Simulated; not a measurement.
The gradient vanishes at this geometry of ScOF.

```xyz
3

Sc     0.0000     0.0000     0.0942
O      0.0000     0.0000     1.8020
F      0.0000     0.0000    -1.8961
```
Charge 0, spin multiplicity 1.

Q: A frequency calculation with PBE-D3(BJ)/def2-TZVP, restricted as run follows. What does it show?

A: Saddle of order 2, 190i, 190i cm⁻¹. Vibrational wavenumbers (cm⁻¹): 190i, 190i, 529, 924. The lowest imaginary mode moves mainly O2, F3, Sc1. Stepping along it and relaxing lowers the energy by 12.3 kcal/mol: the bonds are kept, in a shape that is bent, 118° (that point against this one: F–Sc 1.90 against 1.99 Å; sorted bond angles differing by up to 62°), and the point group is then Cs (minimum). The finite-difference Hessian keeps the D3 coordination weights fixed.
